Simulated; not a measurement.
Trial structure: SbCl5, multiplicity 5.

```xyz
6

Sb    -0.0025     0.0055    -0.0098
Cl     1.9502    -0.3823    -1.2349
Cl     1.0196    -1.0145     1.9306
Cl    -1.0269     1.0196    -1.9079
Cl    -1.6895    -1.6386     0.0329
Cl    -0.2509     2.0103     1.1891
```
Charge 0, spin multiplicity 5.

Problem. Describe the outcome of relaxing it with r2SCAN/def2-TZVP with def2 ECPs, unrestricted.

Solution. After 25 energy evaluations the energy has fallen by 324.3 kJ/mol and it ends as a complex of Cl4Sb + Cl (closest contact Cl4···Cl5 2.7 Å). Against the intended bonding: No longer counted as bonds: Sb1–Cl5 (2.36 → 3.18 Å). The end point (C1): very flat minimum (lowest mode 19 cm⁻¹; its symmetry is not resolved).

Final geometry:
```xyz
6

Sb     0.1727     0.4402     0.1651
Cl     1.7643    -1.4077    -0.7482
Cl     2.0492    -0.4249     1.7144
Cl    -1.1637     0.8191    -1.8682
Cl    -2.1011    -1.5151    -0.8833
Cl    -0.7213     2.0884     1.6202
```

At this level the state lies 473.5 kJ/mol above the end found at multiplicity 1. At the end point <S²> = 6.01. Spin–orbit coupling is left out, which matters for heavy atoms. Which piece holds the spin is not read from the run. Bonds are judged by distance (1.2 times the sum of covalent radii, 1.32 for bridging hydrogen, 1.5 where pieces are held stiffly; atoms across a flat four-ring of two O, N, S or halogen bridges, and doubly bridged s-block atoms, are not joined).
